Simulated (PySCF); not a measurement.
**What settings do to a single point of ThOS**

The sound run of ThOS (singlet) uses PySCF 2.14.0, RKS TPSS, Th Stuttgart RSC 1997 with ECP60, O def2-SVP, S def2-SVP; non-relativistic Hamiltonian with scalar-relativistic core potentials where named; density fitting; no spin-orbit coupling, grid (50, 194), threshold 1e-8 Eh and 55 cycles, at the relaxed geometry:

```xyz
3

Th    0.0573    0.6375    0.2405
O    -0.0519   -0.5778    1.6678
S    -0.0334   -0.3723   -1.9963
```

There Th1 has a Mulliken charge of 0.73 e and the dipole about the centre of mass is 7.52 D. Each run below changes one thing and starts from free metal ions and neutral atoms unless it says otherwise; with 55 cycles, smearing, a level shift and second-order steps follow where DIIS fails, and their cycles count. Energy shifts count from the sound run. On f atoms grids over 110 angular points are at least (60, 302).

```
       change    outcome  cycles  energy shift (eV)  largest force component (eV/Å)  charge on Th1 (e)  dipole about the centre of mass (D)
grid (30, 86)  converged      15              -0.16                            0.19               0.72                                 7.51
```

(1) One further run converged with energy shift (eV) 0.29, largest force component (eV/Å) 2.96, charge on Th1 (e) 0.74, dipole about the centre of mass (D) 8.03. Which change was it?
A. start from the bare core Hamiltonian, limit 94 cycles
B. all coordinates × 1.05
C. spin (2S) set to 3, limit 90 cycles

(2) And the other changes listed?

Forces carry noise of the integration grid, about 0.01 to 0.03 eV/Å.

No frequency check is given that shows the relaxed geometry to be a minimum.

Answers

(1) B.

(2) 
```tsv
change	outcome	cycles	energy shift (eV)	largest force component (eV/Å)	charge on Th1 (e)	dipole about the centre of mass (D)
spin (2S) set to 3, limit 90 cycles	refused	–	–	–	–	–
start from the bare core Hamiltonian, limit 94 cycles	not converged	94	–	–	–	–
```

Cost: 5 of the runs behind this (PySCF; inputs of 3 atoms; 1 unconverged or failed) lasted 12 s to 2.3 min of wall time each (median 45 s), on 2 threads of Intel Xeon Platinum 8259CL (Skylake/Cascade Lake). The hosts were shared with other jobs, which can slow a run.
